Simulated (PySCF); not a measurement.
Identify the unknown among the candidates.

All candidates are C3H16Si4.

| technique | computed result |
| --- | --- |
| 1H NMR | chemical shifts (computed TMS as zero) by class: 3.92 (2 H), 3.56 (6 H), 3.21 (1 H), 1.43 (2 H), 1.15 (3 H), 0.66 (2 H) ppm [GIAO PBE0/pcSseg-1] |
| Dipole | 1.01 D [PBE0/pcSseg-1] |
| NMR, other nuclei | isotropic shieldings of nuclei other than C and H, by class: 415 (1 Si), 463 (2 Si), 496 (1 Si) ppm [GIAO PBE0/pcSseg-1] |
| 13C NMR | chemical shifts (computed TMS as zero) by class: 26.2 (1 C), 21.1 (1 C), 16.8 (1 C) ppm [GIAO PBE0/pcSseg-1] |
| Rotational structure | rotational constants A, B, C: 1.746, 0.471, 0.388 GHz [GFN2-xTB] |

The electronic properties come from PySCF, for the isolated species, density fitting. Levels stand in brackets. Geometry: GFN2-xTB, one conformer, isolated molecule. Each NMR value is the plain mean over a class of atoms that symmetry, rotation or inversion makes alike.

**Question.** Which candidate is it?
A. `C[SiH2][C@H]([SiH3])[SiH2]C[SiH3]`
B. `CCC[SiH2][SiH]([SiH3])[SiH3]`
C. `C[SiH2]C[SiH2][Si@H](C)[SiH3]`
D. `CCC[SiH2][SiH2][SiH2][SiH3]`

**Answer.** B. It is `CCC[SiH2][SiH]([SiH3])[SiH3]`. Numbering: `[CH3:1][CH2:2][CH2:3][SiH2:4][SiH:5]([SiH3:6])[SiH3:7]`. Its formula, C3H16Si4, gives 0 degrees of unsaturation, so no ring and no π bond. 3 carbons fall into 3 classes; from least to most shielded: chain CH2 carbon [C2] (26.2 ppm), methyl carbon [C1] (21.1 ppm), sp3 carbon bound to silicon [C3] (16.8 ppm). Hydrogen classes from least to most shielded: 2 H on an SiH2 silicon, Si4 (3.92 ppm), 6 H on 2 SiH3 silicons, Si6/Si7 (3.56 ppm), 1 H on an SiH silicon, Si5 (3.21 ppm), 2 H on a chain CH2 carbon, C2 (1.43 ppm), 3 H on a methyl carbon, C1 (1.15 ppm), 2 H on an sp3 carbon bound to silicon, C3 (0.66 ppm). The other shieldings belong to: 415 ppm, SiH2 silicon [Si4]; 463 ppm, SiH3 silicon [Si6/Si7]; 496 ppm, SiH silicon [Si5]. The optimised geometry has point group C1 and is an asymmetric top.

The others, at the same levels:
- `CCC[SiH2][SiH2][SiH2][SiH3]` fails: its computed 1H shifts are 3.84 (2 H), 3.48 (3 H), 3.45 (2 H), 3.44 (2 H), 1.45 (2 H), 1.15 (3 H), 0.66 (2 H) ppm, rotational constant A is 2.623 GHz (against 1.746 GHz) and smallest rotational constant is 0.327 GHz (against 0.388 GHz).
- `C[SiH2][C@H]([SiH3])[SiH2]C[SiH3]` fails: its computed 13C shifts are -8.5 (1 C), -12.1 (1 C), -15.9 (1 C) ppm, 1H shifts are 4.52 (1 H), 4.50 (1 H), 4.43 (1 H), 4.39 (1 H), 4.04 (3 H), 3.97 (3 H), 0.16 (3 H), 0.06 (1 H), -0.25 (1 H), -0.75 (1 H) ppm and rotational constant A is 1.442 GHz (against 1.746 GHz).
- `C[SiH2]C[SiH2][Si@H](C)[SiH3]` fails: its computed 13C shifts are -3.5 (1 C), -8.4 (1 C), -11.0 (1 C) ppm, 1H shifts are 4.23 (1 H), 4.22 (1 H), 4.11 (1 H), 4.01 (1 H), 3.91 (1 H), 3.45 (3 H), 0.25 (3 H), 0.19 (3 H), -0.31 (1 H), -0.38 (1 H) ppm and rotational constant A is 1.945 GHz (against 1.746 GHz).

Each candidate is one conformer, not necessarily the lowest. Dipoles, sizes and rotational constants follow the conformer. The torsions of the flexible species, by atom-mapped SMILES:
- `[CH3:1][CH2:2][CH2:3][SiH2:4][SiH:5]([SiH3:6])[SiH3:7]`: C1–C2–C3–Si4 180°, C2–C3–Si4–Si5 -176°, C3–Si4–Si5–Si6 57°
- `[CH3:1][CH2:2][CH2:3][SiH2:4][SiH2:5][SiH2:6][SiH3:7]`: C1–C2–C3–Si4 180°, C2–C3–Si4–Si5 180°, C3–Si4–Si5–Si6 -177°, Si4–Si5–Si6–Si7 57°
- `[CH3:1][SiH2:2][C@H:3]([SiH3:4])[SiH2:5][CH2:6][SiH3:7]`: C1–Si2–C3–Si4 66°, Si2–C3–Si5–C6 -56°, C3–Si5–C6–Si7 -55°
- `[CH3:1][SiH2:2][CH2:3][SiH2:4][Si@H:5]([CH3:6])[SiH3:7]`: C1–Si2–C3–Si4 178°, Si2–C3–Si4–Si5 173°, C3–Si4–Si5–C6 42°

Run times: 4 timed runs behind this (PBE0/pcSseg-1 NMR shielding; inputs of 23 atoms) took 75 s to 1.9 min of wall time each, on one thread of Arm Neoverse N1 or Arm Neoverse V1. The hosts were shared with other jobs.
